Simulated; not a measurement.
The numbers below are computed, except where a source is named.
Fm34+, configuration [Kr] 4d10 4f14 5s2 5p4. Level of theory: scalar-relativistic Kohn-Sham, PBE, spin-polarised, spherical densities, finite nucleus; open shells are filled with parallel spins first (spin-orbit coupling, left out, can overturn this in heavy ions); Fermi nuclear charge, rms radius 5.89 fm (estimated from 0.836 A^(1/3) + 0.57 fm) (a radial shooting solver on a logarithmic mesh with Libxc functionals).

Normalised radial functions P(r) = r R(r), r in bohr:

r	5p down
0.001088	0.0104
0.001417	0.0157
0.001831	0.0233
0.002384	0.0349
0.003079	0.0515
0.004009	0.0764
0.005179	0.1106
0.006744	0.1595
0.008711	0.2225
0.01134	0.3035
0.01465	0.3921
0.01908	0.4773
0.02465	0.5230
0.03209	0.4833
0.04146	0.3112
0.05398	-0.0210
0.06973	-0.4197
0.0908	-0.7006
0.1173	-0.5854
0.1515	0.0040
0.1973	0.7653
0.2548	0.9774
0.3318	0.2325
0.4286	-0.9591
0.5582	-1.6218
0.721	-1.2835
0.9388	-0.5448
1.213	-0.1221
1.579	-0.0113

5p down: eigenvalue -1197.6 eV, 3 radial nodes at r = 0.0532, 0.151, 0.349 bohr, <r> = 0.579 bohr, 90 % of the charge inside 0.810 bohr.

Cost: the run behind this took 0.28 s on one thread (processor not recorded).
